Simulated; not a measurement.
Harmonic frequencies (cm⁻¹) at PBE0-D4/def2-TZVP from the program: 128, 178, 258, 307, 579, 679, 749, 790, 833, 870, 962, 1261, 1437, 1445, 2218, 3060, 3148, 3160.

Q: Which molecule is it?
A. `C[SiH]([O])F`•
B. `C[Si](O)F`•
C. `CO[C]=O`•
D. `[CH2][SiH](O)F`•

A: A.

Wall-clock times of runs on species here: PBE0-D4/def2-TZVP vibrational analysis (4 runs), 34 s to 2.5 min each. They ran on 2 to 4 threads of various AMD EPYC, Arm Neoverse and Intel Xeon processors (where recorded). Some shared hosts; development build.
